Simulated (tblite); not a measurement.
Species: C₄H₉BF₃P.
Numbering: `[F:1][CH:2]([F:3])/[CH:4]=[CH:5]/[C@@H:6]([F:7])[BH2-:8][PH3+:9]` (hydrogens: H10 on C2; H11 on C4; H12 on C5; H13 on C6; H14, H15 on B8; H16, H17, H18 on P9)
Bond orders are those of one Lewis drawing.

Computed with GFN2-xTB (tblite), gas phase: L-BFGS steps from a force-field or distance-geometry start until the largest atomic force falls under 0.01 eV/Å.

The end geometry, which sets the zero of energy:
```
atom  x, y, z in Å
F1      3.8345    0.3754   -0.3855
C2      2.7818   -0.4800   -0.2950
F3      2.7067   -1.0880   -1.5167
C4      1.5150    0.2419    0.0109
C5      0.7092   -0.0972    1.0092
C6     -0.6056    0.5152    1.2878
F7     -0.7383    1.7104    0.5387
B8     -1.8553   -0.4665    0.7936
P9     -2.0834    0.1990   -0.9983
H10     3.0398   -1.2552    0.4426
H11     1.2943    1.0718   -0.6446
H12     0.9567   -0.9232    1.6620
H13    -0.6723    0.8185    2.3358
H14    -1.5696   -1.6167    0.7279
H15    -2.8678   -0.2620    1.3791
H16    -2.6075    1.4569   -1.1872
H17    -0.9592    0.3068   -1.7850
H18    -2.8879   -0.5008   -1.8803
```

**Question.** These geometries come from the run, each turned onto the end geometry. Order them by energy, lowest first.
A.
```
atom  x, y, z in Å
F1      4.1314    0.5595    0.1276
C2      3.2614   -0.4838    0.1359
F3      3.6092   -1.2455   -0.9371
C4      1.8716    0.0587    0.0270
C5      0.8343   -0.2507    0.7813
C6     -0.4948    0.4212    0.7042
F7     -0.5500    1.3497   -0.3794
B8     -1.8280   -0.5602    0.5256
P9     -2.8117    0.4037   -0.7833
H10     3.4893   -1.0620    1.0436
H11     1.7439    0.7789   -0.7645
H12     0.8860   -0.9967    1.5624
H13    -0.6033    1.0221    1.6126
H14    -1.6382   -1.6349    0.0699
H15    -2.5146   -0.6050    1.4807
H16    -3.1052    1.7159   -0.5106
H17    -2.2458    0.5803   -2.0062
H18    -4.0444   -0.0449   -1.1947
```
B.
```
atom  x, y, z in Å
F1      4.0267    0.3458    0.0320
C2      3.0082   -0.5549   -0.0608
F3      3.1875   -1.1795   -1.2586
C4      1.6847    0.1274   -0.0049
C5      0.7992   -0.0747    0.9609
C6     -0.5462    0.5344    1.0239
F7     -0.6373    1.6043    0.0905
B8     -1.7496   -0.5451    0.6159
P9     -2.4929    0.3315   -0.9275
H10     3.1604   -1.3061    0.7296
H11     1.4943    0.8223   -0.8092
H12     0.9981   -0.7747    1.7612
H13    -0.7034    1.0069    1.9976
H14    -1.3241   -1.5983    0.2683
H15    -2.6218   -0.6334    1.4199
H16    -3.0502    1.5775   -0.7479
H17    -1.6911    0.6022   -2.0137
H18    -3.5515   -0.2794   -1.5820
```
C.
```
atom  x, y, z in Å
F1      3.9095    0.3295   -0.2670
C2      2.8397   -0.5117   -0.2367
F3      2.8156   -1.1071   -1.4656
C4      1.5663    0.2194    0.0144
C5      0.7398   -0.0764    1.0107
C6     -0.5921    0.5260    1.2190
F7     -0.7273    1.6798    0.4004
B8     -1.8140   -0.5056    0.7510
P9     -2.1830    0.2306   -0.9913
H10     3.0506   -1.2937    0.5087
H11     1.3423    1.0004   -0.6975
H12     0.9764   -0.8510    1.7277
H13    -0.6985    0.8925    2.2440
H14    -1.4763   -1.6356    0.6268
H15    -2.7987   -0.3724    1.4000
H16    -2.7707    1.4721   -1.0287
H17    -1.1471    0.4479   -1.8735
H18    -3.0414   -0.4385   -1.8474
```
D.
```
atom  x, y, z in Å
F1      3.8519    0.3524   -0.3721
C2      2.7854   -0.4854   -0.2858
F3      2.7006   -1.0828   -1.5109
C4      1.5249    0.2468    0.0150
C5      0.7169   -0.0814    1.0148
C6     -0.6062    0.5211    1.2748
F7     -0.7443    1.7078    0.5130
B8     -1.8451   -0.4808    0.7869
P9     -2.0973    0.1974   -0.9997
H10     3.0290   -1.2713    0.4449
H11     1.3037    1.0641   -0.6556
H12     0.9689   -0.8954    1.6811
H13    -0.6868    0.8304    2.3201
H14    -1.5437   -1.6279    0.7205
H15    -2.8578   -0.2916    1.3783
H16    -2.6204    1.4598   -1.1552
H17    -0.9762    0.3245   -1.7841
H18    -2.9125   -0.4814   -1.8912
```
E.
```
atom  x, y, z in Å
F1      4.3386    0.5350    0.2795
C2      3.3794   -0.4151    0.4061
F3      3.7553   -1.4191   -0.4324
C4      2.0347    0.1514    0.0909
C5      0.8938   -0.3862    0.4946
C6     -0.4249    0.2902    0.2825
F7     -0.4738    0.8982   -0.9986
B8     -1.8156   -0.5708    0.4184
P9     -3.0475    0.5098   -0.6002
H10     3.4586   -0.8202    1.4259
H11     2.0463    1.0648   -0.4851
H12     0.8657   -1.3233    1.0361
H13    -0.4469    1.1443    0.9769
H14    -1.7853   -1.6301   -0.1328
H15    -2.2376   -0.6166    1.5349
H16    -3.4264    1.7597   -0.1519
H17    -2.8137    0.8567   -1.9096
H18    -4.3094   -0.0223   -0.7401
```

**Answer.** D (0.002 eV), C (0.009 eV), B (0.024 eV), A (0.140 eV), E (0.302 eV).

In the order of the answer:

```
step  E above end (eV)  largest force (eV/Å)  rms force component (eV/Å)  rms distance from end (Å)  rms bond change (Å)  bond most changed (Å)
 134             0.002                  0.07                       0.019                      0.024                0.001           B8–P9 +0.002
 127             0.009                  0.08                       0.026                      0.131                0.002           C6–F7 +0.004
 114             0.024                  0.06                       0.016                      0.457                0.002           C6–F7 +0.006
  54             0.140                  0.44                       0.154                      0.783                0.010           B8–P9 -0.025
  40             0.302                  0.26                       0.081                      1.181                0.009           C6–B8 -0.023
```

The cost below is that of the whole relaxation. Hardware: one thread, Arm Neoverse N1 (aarch64), shared host. Cost: 2.0 s of wall time.
